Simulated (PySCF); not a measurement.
Results of a calculation; reference values are marked as such.
## CH6Cl2GePSi

The system: CH6Cl2GePSi, a small molecule (built as: Ge site whose three back bonds go to Cl, Cl, PHSiH3; end group CH2); neutral, doublet. The structure, one conformer, was relaxed in the gas phase by PBE0-D3(BJ)/def2-SVP. No frequency run checks that it is a minimum.

SMILES: [CH2][Ge]([Cl])([Cl])[PH][SiH3]

```xyz
12

Ge    0.993    0.294   -0.140
Cl    0.893    1.888    1.322
Cl    0.351    1.114   -2.044
P    -0.513   -1.388    0.343
Si   -2.377   -0.127   -0.005
C     2.818   -0.230   -0.293
H    -0.451   -1.125    1.746
H    -2.758   -0.269   -1.437
H    -2.182    1.309    0.348
H    -3.441   -0.720    0.858
H     3.163   -0.808   -1.155
H     3.549    0.037    0.475
```
(Å; atoms numbered from 1)

EPR values by unrestricted B3LYP, IGLO-III on C Cl P Si, def2-TZVP-core on Ge, pcH-1 on H (-core: s and p functions uncontracted, three tight s functions added).

Question: Predict g and the largest hyperfine couplings. Where does the spin sit?

Answer: g = 1.9982, 2.0021, 2.0037. The spin sits on C6 (106 %, bonded to 1 Ge + 2 H) by Mulliken populations.
| atom | isotope | isotropic (MHz) | dipolar, principal values (MHz) |
| --- | --- | --- | --- |
| C6 | 13C | 85.6 | -76.7, -75.0, 151.7 |
| H12 | 1H | -60.3 | -36.8, -1.3, 38.0 |
| H11 | 1H | -59.5 | -36.7, -1.4, 38.1 |
| P4 | 31P | 37.5 | -9.5, -8.5, 18.0 |
| Ge1 | 73Ge | 20.1 | -1.1, -0.4, 1.5 |
| Cl3 | 35Cl | 7.4 | -4.8, -4.6, 9.4 |

Question: How do the isotropic couplings move with BHandHLYP?

Answer: C6 85.6 to 109.2 MHz, H12 -60.3 to -70.4 MHz, H11 -59.5 to -69.1 MHz, P4 37.5 to 37.2 MHz.

Hyperfine couplings lack scalar relativity, which matters from Cu on.

Run times: of two timed runs behind this (inputs of 12 atoms), the shorter took 4.2 min of wall time and the longer 4.8 min, on one thread of Arm Neoverse V2. The hosts were shared with other jobs, which can slow a run.
